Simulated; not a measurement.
Ac62+, 27 electrons, occupied as [Ar] 3d9 (the NIST ground configuration). Method: scalar-relativistic Kohn-Sham, PBE, spin-polarised, spherical densities, finite nucleus; open shells are filled with parallel spins first (spin-orbit coupling, left out, can overturn this in heavy ions); Fermi nuclear charge, rms radius 5.6697 fm; computed with a radial shooting solver on a logarithmic mesh with Libxc functionals.

Unscreened Slater integrals over Kohn-Sham orbitals (cm^-1). They are taken over the spin-up orbitals.

integral     value
F0(3d,3d)  1434100
F2(3d,3d)   737910
F4(3d,3d)   476520
F0(3d,3p)  1338900
F2(3d,3p)   643520
G1(3d,3p)   694460
G3(3d,3p)   462560
F0(3d,3s)  1349400
G2(3d,3s)   560930
F0(3p,3p)  1284600
F2(3p,3p)   640890
F0(3p,3s)  1291000
G1(3p,3s)   843230
F0(3s,3s)  1300300

Derived for the open shells (J is the average intra-shell exchange parameter used in DFT+U). 3d: Racah B = F2/49 - 5 F4/441 = 9657 cm^-1, C = 35 F4/441 = 37820 cm^-1, C/B = 3.92, F4/F2 = 0.646, J = (F2 + F4)/14 = 86740 cm^-1.

Cost: the calculation behind this took 0.13 s (wall time) on one thread (processor not recorded).
